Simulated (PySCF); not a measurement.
B(F)(Me)2(NH3) (C2H9BFN), SMILES CB(C)F.N (of its parts, which are bonded in the computed structure), neutral, multiplicity 1.

Geometry optimised at B3LYP-D3(BJ)/def2-SVP.

Vertical ionisation energy (IE) and electron affinity (EA) in eV. Rows of orbital energies are one-electron estimates. Where ΔSCF, EOM or ADC give a negative EA the extra electron is unbound and the value depends on the basis.

| level | IE | EA |
|---|---|---|
| −ε(HOMO), −ε(LUMO), ωB97X/def2-TZVP (PySCF) | 9.88 | -2.07 |
| −ε(HOMO), −ε(LUMO), PBE/def2-TZVP (PySCF) | 5.97 | 0.81 |
